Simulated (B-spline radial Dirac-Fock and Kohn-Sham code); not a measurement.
**Compton profile of Sg³⁷⁺**

System: seaborgium as Sg³⁷⁺, [Xe] 4f14 5d1 (predicted ground configuration).

Method: the impulse approximation on Dirac-Fock densities. Computed with a radial atomic solver. pz is in atomic units of momentum; subshell profiles are per electron, for a selection of subshells; open shells are spread over both j values by their weights.

```
  pz  J total  J 3p1/2   J 4f5/2   J 5s1/2   J 5d5/2
   0    3.171   0.0270    0.0356     0.155    0.0887
0.47    3.159   0.0270    0.0356     0.150    0.0887
0.64    3.148   0.0270    0.0356     0.146    0.0887
0.87    3.129   0.0270    0.0356     0.139    0.0887
 1.2    3.089   0.0270    0.0356     0.126    0.0886
 1.6    3.023   0.0270    0.0356     0.107    0.0884
 2.2    2.888   0.0270    0.0356    0.0778    0.0868
   3    2.658   0.0269    0.0355    0.0461    0.0804
   4    2.352   0.0268    0.0355    0.0262    0.0632
 5.5    1.987   0.0264    0.0351    0.0220    0.0304
 7.5    1.640   0.0253    0.0329    0.0166   0.00927
  10    1.221   0.0228    0.0270   0.00567   0.00744
  14   0.7311   0.0168    0.0152   0.00325   0.00329
  19   0.4254  0.00906   0.00577   0.00157  0.000746
  26   0.2222  0.00286   0.00130  0.000343  0.000613
  35   0.1115  0.00102  0.000204  0.000287  0.000321
```

J(0) = 3.171. The 5p3/2 subshell gives the largest part, 14 %.

Mean momentum ⟨p⟩ by subshell (a.u.): 1s1/2 152, 2s1/2 53.6, 2p1/2 68.5, 2p3/2 49.0, 3s1/2 25.6, 3p1/2 30.4, 3p3/2 24.6, 3d3/2 29.5, 3d5/2 28.0, 4s1/2 13.9, 4p1/2 15.7, 4p3/2 13.4, 4d3/2 15.2, 4d5/2 14.6, 4f5/2 16.3, 4f7/2 16.0, 5s1/2 8.13, 5p1/2 8.86, 5p3/2 7.94, 5d3/2 8.63, 5d5/2 8.41.
